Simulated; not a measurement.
Reaction (redistribution): `F[SiH2]S[SiH2]Cl` + `C[SiH2]C1[SiH2][SiH2]1` → `F[SiH2]C1[SiH2][SiH2]1` + `C[SiH2]S[SiH2]Cl`

Computed with an electronic-structure code on PBE0-D4/def2-TZVP structures; ΔE is electronic, products minus reactants. CBS: MP2 limit from def2 TZ/QZ plus the TZ coupled-cluster correction, frozen cores. DFT in def2-TZVPP. B3LYP here is the variant with VWN-RPA as its local correlation; programs differ in this. One conformer a species, not always the lowest. Close contacts that the SMILES don't draw, and that count in the energies: H···Si 1.62 Å in `C[SiH2]C1[SiH2][SiH2]1`; H···Si 1.63 Å in `F[SiH2]C1[SiH2][SiH2]1`.

```tsv
level	ΔE (kJ/mol)	difference from CCSD(T)/CBS
PBE-D4	-7.7	2.0
ωB97M-V	-9.6	0.1
PBE0	-11.4	-1.7
B3LYP	-13.0	-3.3
HF/def2-TZVPP	-15.6	-5.9
MP2/def2-TZVPP	-9.6	0.1
CCSD/def2-TZVPP	-10.7	-1.0
HF/def2-QZVPP	-15.5	-5.8
MP2/CBS(def2)	-9.7	0.0
CCSD/CBS(def2)	-10.7	-1.0
CCSD(T)/CBS	-9.7	0
```

Largest T1 diagnostic among the species: 0.014.

The D4 term adds +4.5 kJ/mol with B3LYP and +2.6 kJ/mol with PBE0; it sums over pairs of atoms, weighted by their polarisabilities, and B3LYP, whose exchange is more repulsive, gets the larger term. In def2-TZVPP, CCSD(T) changes the Hartree–Fock value by +5.9 kJ/mol (the triples alone add +1.0 kJ/mol) and MP2 changes it by +5.9 kJ/mol.

CCSD(T)/CBS has its own doubt, a few kJ/mol and more with outer-core shells, so smaller differences from it don't rank the levels.

Wall-clock times of runs on species here (9 to 15 atoms): PBE-D4/def2-TZVPP single point (4 runs), 2.8 to 6 s each on 2 to 4 threads, plus one NVIDIA H100 GPU for one of the runs; PBE0-D4/def2-TZVP vibrational analysis (2 runs), 2.8 to 4.3 min each on 4 threads. They ran on various AMD EPYC and Arm Neoverse processors. The hosts and some GPUs were shared, so the times are rough. The program was a development build.
